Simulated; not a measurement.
def2 core potentials replace the inner electrons of Sn.

Species: [(C2H5Sn)12O14(OH)6]2+ (charge 2, multiplicity 1).

Give a relaxed geometry from the program with PBE-D3(BJ)/def2-SVP.

One answer among several that fit: the end point of this relaxation, one of several conformers.
Cartesian coordinates (Å) in one orientation:
```xyz
122

Sn     3.403    -0.309    -0.165
Sn     1.760     2.526     0.207
Sn    -1.497     2.536    -0.256
Sn    -3.143    -0.295     0.112
Sn    -1.498    -3.130    -0.264
Sn     1.757    -3.137     0.205
O      2.692     1.051     1.348
O     -0.027     2.627     1.298
O     -2.346     1.278     1.244
O     -2.345    -1.852     1.240
O     -0.031    -3.203     1.289
O      2.678    -1.640     1.346
Sn     2.039    -0.294     2.906
Sn    -0.921     1.413     2.854
Sn    -0.919    -1.991     2.843
O      0.086    -0.288     2.054
O      0.958     1.283     3.969
O     -1.889    -0.295     3.843
O      0.962    -1.868     3.970
O      2.602     1.253    -1.294
O      0.285     2.599    -1.343
O     -2.419     1.042    -1.396
O     -2.429    -1.645    -1.403
O      0.287    -3.231    -1.352
O      2.609    -1.881    -1.296
Sn     1.179     1.394    -2.899
Sn    -1.778    -0.300    -2.957
Sn     1.180    -2.013    -2.911
O      0.178    -0.317    -2.110
O     -0.710     1.299    -4.006
O     -0.697    -1.867    -4.025
O      2.154    -0.301    -3.887
C      5.562    -0.209    -0.212
C      6.077     1.142     0.279
H      5.841    -0.422    -1.262
H      5.908    -1.057     0.412
H      7.185     1.164     0.239
H      5.710     1.978    -0.350
H      5.778     1.349     1.326
C      2.762     4.439     0.292
C      1.895     5.562    -0.272
H      3.707     4.298    -0.272
H      3.027     4.592     1.357
H      2.435     6.529    -0.214
H      1.630     5.392    -1.334
H      0.950     5.679     0.297
C     -2.563     4.379    -0.637
C     -2.664     4.654    -2.136
H     -2.010     5.169    -0.090
H     -3.553     4.260    -0.154
H     -3.215     5.599    -2.317
H     -1.666     4.761    -2.606
H     -3.209     3.849    -2.669
C     -5.301    -0.197     0.165
C     -5.824     1.137    -0.361
H     -5.574    -0.380     1.223
H     -5.650    -1.065    -0.430
H     -6.933     1.159    -0.312
H     -5.454     1.992     0.240
H     -5.536     1.314    -1.416
C     -2.703    -4.923    -0.356
C     -4.184    -4.605    -0.164
H     -2.296    -5.585     0.434
H     -2.482    -5.390    -1.336
H     -4.784    -5.537    -0.201
H     -4.380    -4.121     0.814
H     -4.567    -3.932    -0.957
C      2.812    -4.983     0.599
C      2.871    -5.260     2.099
H      3.814    -4.863     0.142
H      2.271    -5.768     0.035
H      3.413    -6.209     2.294
H      3.407    -4.458     2.646
H      1.859    -5.362     2.540
C      3.868    -0.256     4.079
C      4.298     1.151     4.479
H      4.613    -0.760     3.431
H      3.681    -0.908     4.955
H      5.275     1.127     5.006
H      4.413     1.815     3.598
H      3.575     1.622     5.177
C     -1.864     2.987     4.022
C     -2.424     4.117     3.167
H     -1.091     3.333     4.736
H     -2.653     2.467     4.602
H     -2.897     4.892     3.804
H     -1.631     4.616     2.574
H     -3.201     3.750     2.466
C     -1.803    -3.590     4.018
C     -2.118    -3.192     5.455
H     -1.072    -4.422     3.951
H     -2.707    -3.887     3.449
H     -2.516    -4.058     6.024
H     -1.217    -2.837     5.997
H     -2.889    -2.397     5.503
H      1.418     2.082     4.288
H     -1.865    -0.303     4.820
H      1.421    -2.673     4.277
C      2.086     3.019    -4.020
C      1.096     4.103    -4.431
H      2.592     2.550    -4.888
H      2.876     3.396    -3.341
H      1.619     4.940    -4.940
H      0.337     3.723    -5.144
H      0.566     4.529    -3.555
C     -3.596    -0.256    -4.147
C     -4.069     1.157    -4.470
H     -4.331    -0.823    -3.542
H     -3.376    -0.847    -5.058
H     -5.031     1.133    -5.024
H     -4.230     1.758    -3.552
H     -3.346     1.698    -5.114
C      2.123    -3.589    -4.077
C      2.687    -4.716    -3.219
H      2.909    -3.070    -4.661
H      1.347    -3.939    -4.786
H      3.161    -5.490    -3.857
H      3.465    -4.345    -2.522
H      1.896    -5.215    -2.625
H     -1.181     2.133    -4.197
H     -1.143    -2.635    -4.430
H      2.191    -0.295    -4.863
```
